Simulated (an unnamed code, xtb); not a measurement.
One start relaxed at several levels (xtb for GFN2-xTB, else the unnamed code in def2-TZVP; the unnamed code runs unrestricted): C2H6N (intended: SMILES CC[NH]), torsions set: C1-C2-N3-H9 = 180 deg, H4-C1-C2-N3 = 180 deg.

```xyz
9

C     -0.2520    -0.6895     0.7452
C      0.2614     0.1478    -0.4194
N     -0.3388     1.4026    -0.4567
H      0.2285    -1.6640     0.7562
H     -1.3261    -0.8215     0.6617
H     -0.0471    -0.1781     1.6806
H      1.3655     0.2392    -0.3585
H      0.1026    -0.3975    -1.3727
H      0.0060     1.9609    -1.2364
```
Charge 0, spin multiplicity 2.

Bonds are judged by distance (1.2 times the sum of covalent radii, 1.32 for bridging hydrogen, 1.5 where pieces are held stiffly; atoms across a flat four-ring of two O, N, S or halogen bridges, and doubly bridged s-block atoms, are not joined).

The multiplicity alone is fixed; the levels may sit in different spatial states.

| level | first stationary point | lowering from it (kcal/mol) | final structure | point group | C–C bonds (Å) | C–N bonds (Å) | C–H bonds (Å) | lowest mode (cm⁻¹) | rough cost (core-s, shared machine) |
|---|---|---|---|---|---|---|---|---|---|
| GFN2-xTB | minimum | 0.0 | same bonds | Cs | 1.523 | 1.393 | 1.086 to 1.110 | 148 | - |
| PBE0-D3(BJ) | minimum | 0.0 | same bonds | Cs | ? | ? | ? | ? | 100 |

Question: Estimate the withheld PBE0-D3(BJ) entries.

Answer: 
- PBE0-D3(BJ), C–C bonds (Å): 1.514
- PBE0-D3(BJ), C–N bonds (Å): 1.431
- PBE0-D3(BJ), C–H bonds (Å): 1.092 to 1.104
- PBE0-D3(BJ), lowest mode (cm⁻¹): 217

GFN2-xTB: Another start of this set ends 1.14 kcal/mol lower at this level (same bonds; that end against this one: another conformation, C–C–N–H torsions 0° against 180°; Cs).
GFN2-xTB: This xTB method has no spin polarisation; the multiplicity only sets the occupations.
PBE0-D3(BJ): At the end point <S²> = 0.75.
